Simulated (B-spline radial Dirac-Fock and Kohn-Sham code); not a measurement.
## Lr³⁺: photoemission with 4000 eV photons

System: the Lr³⁺ ion, configuration 1s2 2s2 2p6 3s2 3p6 3d10 4s2 4p6 4d10 4f14 5s2 5p6 5d10 5f14 6s2 6p6.

Input of the calculation (task.json; shells as n, l, electrons):

```json
{"items": [{
  "Z": 103,
  "q": 3,
  "cfg": [[1, 0, 2], [2, 0, 2], [2, 1, 6], [3, 0, 2], [3, 1, 6], [3, 2, 10], [4, 0, 2], [4, 1, 6], [4, 2, 10], [4, 3, 14], [5, 0, 2], [5, 1, 6], [5, 2, 10], [5, 3, 14], [6, 0, 2], [6, 1, 6]],
  "A": 266,
  "rrms": 5.9465,
  "do": ["binding", "quiet", "photo", "scan"],
  "hv": [312.0, 800, 1000, 1110.0, 2000, 4000, 4060.0, 6120.0, 9251.7, 14600.0, 17000.0, 22162.9, 30000, 56200.0, 82100.0, 150000]
}]}
```

Launch: `python xray_run.py task.json out`

Level of theory: Dirac-Hartree-Slater photoionisation with all multipoles and Dirac-Fock thresholds; a radial B-spline solver. The asymmetry parameter β is from the dipole term alone. Kinetic energies are from the vacuum level.

The last column is dσ/dΩ = σ/(4π) · [1 + β P₂(cos θ)] at θ = 0° from the polarisation vector of linearly polarised light.

```csv
subshell,electrons,binding (eV),kinetic (eV),σ (kb),β,dσ/dΩ (kb/sr)
4s,2,2217.2,1782.8,7.96,1.38,1.51
4p1/2,2,2004.8,1995.2,8.87,1.39,1.69
4p3/2,4,1558.1,2441.9,31.1,1.35,5.82
4d3/2,4,1227.2,2772.8,39.0,1.19,6.78
4d5/2,6,1149.3,2850.7,54.0,1.34,10.1
4f5/2,6,712.2,3287.8,29.9,1.09,4.96
4f7/2,8,690.8,3309.2,36.7,1.07,6.04
5s,2,551.8,3448.2,2.65,1.48,0.523
5p1/2,2,461.3,3538.7,2.89,1.62,0.604
5p3/2,4,345.0,3655.0,8.46,1.51,1.69
5d3/2,4,211.7,3788.3,8.45,1.34,1.57
5d5/2,6,194.4,3805.6,11.4,1.43,2.21
5f5/2,6,44.19,3955.8,3.78,1.13,0.641
5f7/2,8,41.62,3958.4,4.53,1.10,0.756
6s,2,106.7,3893.3,0.568,1.50,0.113
6p1/2,2,76.61,3923.4,0.532,1.66,0.113
6p3/2,4,56.70,3943.3,1.31,1.55,0.266
```

Branching ratios of the spin-orbit partners (statistical value in brackets): 4p 3.50 (2.00), 4d 1.38 (1.50), 4f 1.23 (1.33), 5p 2.93 (2.00), 5d 1.35 (1.50), 5f 1.20 (1.33), 6p 2.47 (2.00).
